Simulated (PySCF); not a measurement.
C₃H₇NOSi, SMILES C#CCN[SiH2]O. Heavy atoms are numbered as in [CH:1]#[C:2][CH2:3][NH:4][SiH2:5][OH:6]. Hydrogens are named by the atom that carries them.

Geometry: PBE0-D3(BJ)/def2-SVP. The structure was generated by enumeration, and PubChem lists no compound with its InChIKey, so it may never have been made. Other conformers were not sampled.

Method: CAM-B3LYP/def2-TZVP (PySCF).

ESP charges are fitted to the potential on shells at 1.4 to 2.0 van der Waals radii. Atomic charges (e), one atom of each kind:

```tsv
atom	ESP fit	meta-Löwdin
C1 (CH)	-0.48	-0.23
C2	0.02	-0.05
C3 (CH2)	0.09	-0.09
N4 (NH)	-0.84	-0.59
Si5 (SiH2)	0.64	0.97
O6 (OH)	-0.67	-0.77
H on C1	0.32	0.17
H on C3	0.12	0.14
H on N4	0.43	0.23
H on Si5	-0.07	-0.12
H on O6	0.43	0.35
```

### Question
Give the Mayer and Wiberg (Löwdin basis) orders of the bonds. (An estimate is asked for; the answer gives what the named calculation found.)

### Answer

```
bond    Mayer  Wiberg
------  -----  ------
C1–C2    3.02    2.98
C2–C3    0.89    1.28
C3–N4    1.01    1.38
N4–Si5   1.12    1.38
Si5–O6   1.18    1.68
```
